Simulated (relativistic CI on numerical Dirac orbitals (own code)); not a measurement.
**Line list: Electric-dipole lines, Th18+**

Computed by Dirac-Coulomb-Breit CI, separate exchange-only KLI orbitals for each configuration, model QED (radiative potential, 1s self-energy scaled to tabulated hydrogen-like ionisation energies), unscaled Slater integrals (own radial code, finite nucleus).

CI space (outside the closed core [Kr] 4d10 4f14): 5s2.5p6.5d4, 5s2.5p6.5d3.5f, 5s2.5p5.5d5, 5s2.5p6.5d3.6s, 5s2.5p6.5d3.5g, 5s.5p6.5d5, 5s2.5p6.5d3.6p, 5s2.5p6.5d2.5f.6s, 5s2.5p6.5d2.6s.6p, 5s2.5p6.5d3.6d, 5s.5p6.5d4.5f, 5s2.5p6.5d2.6s2, 5s2.5p6.5d.5f.6s2, 5s2.5p6.5d.5g.6s2, 5s2.5p6.5d.6s2.6p, 5p6.5d6, 5p5.5d7. Double excitations out of closed p, d and f shells are left out; levels of such configurations are missing from the list, as are those of other unlisted configurations, and high levels can miss mixing partners.

| λ vac (Å) | Lower | Upper | A (s⁻¹) | log gf | S velocity/length |
| --- | --- | --- | --- | --- | --- |
| 103.45 | 5s2.5p6.5d4 5D_1 [2] | 5s2.5p6.5d3.5f 5G°_2 [194] | 1.78e+10 | -0.85 | 0.65 |
| 105.78 | 5s2.5p6.5d4 3F_4 [4] | 5s2.5p5.5d5 3D°_3 [199] | 4.21e+10 | -0.31 | 0.61 |
| 106.11 | 5s2.5p6.5d4 3F_4 [4] | 5s2.5p6.5d3.5f 3D°_3 [193] | 1.83e+10 | -0.67 | 0.57 |
| 106.45 | 5s2.5p6.5d4 5D_3 [5] | 5s2.5p5.5d5 3D°_3 [199] | 2.62e+10 | -0.51 | 0.59 |
| 110.71 | 5s2.5p6.5d4 5D_1 [2] | 5s2.5p6.5d3.5f 3P°_2 [119] | 3.35e+10 | -0.51 | 0.64 |
| 113.48 | 5s2.5p6.5d4 5D_2 [3] | 5s2.5p6.5d3.5f 3P°_2 [119] | 2.05e+10 | -0.70 | 0.60 |
| 113.94 | 5s2.5p6.5d4 3H_6 [12] | 5s2.5p6.5d3.5f 3I°_6 [200] | 1.85e+10 | -0.33 | 0.54 |
| 114.16 | 5s2.5p6.5d4 3F_4 [4] | 5s2.5p6.5d3.5f 5I°_5 [116] | 2.20e+10 | -0.32 | 0.58 |
| 115.77 | 5s2.5p6.5d4 5D_2 [3] | 5s2.5p5.5d5 5P°_1 [103] | 4.05e+10 | -0.61 | 0.45 |
| 116.11 | 5s2.5p6.5d4 3H_5 [10] | 5s2.5p6.5d3.5f 3F°_4 [170] | 2.45e+10 | -0.35 | 0.51 |
| 116.12 | 5s2.5p6.5d4 5D_2 [7] | 5s2.5p5.5d5 5P°_1 [156] | 4.10e+10 | -0.60 | 0.47 |
| 117.32 | 5s2.5p6.5d4 5D_4 [8] | 5s2.5p5.5d5 3F°_3 [146] | 3.18e+10 | -0.34 | 0.50 |
| 117.38 | 5s2.5p6.5d4 3F_4 [4] | 5s2.5p6.5d3.5f 5I°_4 [93] | 1.39e+10 | -0.59 | 0.44 |
| 117.40 | 5s2.5p6.5d4 3F_4 [4] | 5s2.5p5.5d5 5D°_3 [92] | 3.26e+10 | -0.33 | 0.47 |
| 118.49 | 5s2.5p6.5d4 3F_4 [4] | 5s2.5p5.5d5 3F°_3 [85] | 1.49e+10 | -0.66 | 0.51 |
| 119.64 | 5s2.5p6.5d4 3F_4 [4] | 5s2.5p5.5d5 3D°_3 [78] | 1.16e+10 | -0.76 | 0.58 |
| 120.29 | 5s2.5p6.5d4 3P_0 [1] | 5s2.5p5.5d5 3D°_1 [41] | 3.32e+10 | -0.67 | 0.40 |
| 120.79 | 5s2.5p6.5d4 3H_5 [10] | 5s2.5p5.5d5 3H°_5 [132] | 1.24e+10 | -0.53 | 0.45 |
| 120.96 | 5s2.5p6.5d4 3F_4 [4] | 5s2.5p6.5d3.5f 3H°_4 [76] | 1.50e+10 | -0.53 | 0.40 |
| 121.87 | 5s2.5p6.5d4 3H_6 [12] | 5s2.5p5.5d5 3H°_6 [130] | 1.46e+10 | -0.37 | 0.44 |

Terms are leading LS components. Brackets give the number of a level in order of energy, since labels repeat. The list gives strong lines, with weight on those to low levels, among the lowest 200 of 2221 levels, so that lines to higher ones, which can be the strongest, are missing. Levels whose partners in the same complex of configurations lie outside the list can be far off, and so can their lines. Rates are taken at the computed energies, electric ones in the length gauge. A velocity-to-length ratio far from 1 marks an uncertain rate.

At this charge energies of transitions that change n are usually good to better than 1 %, and those within a shell (Δn = 0) to a few per cent. Terms inside the open d or f shell come out 10 to 20 % too wide with unscaled integrals.

LS names give the leading component of a level, which can be under half, so a name can repeat, a term be missing and a line seem to break the LS rules.

Timing: the run behind this needed 3.8 s of wall time on one thread of Arm Neoverse N1. The host was shared with other jobs, which can slow a run.
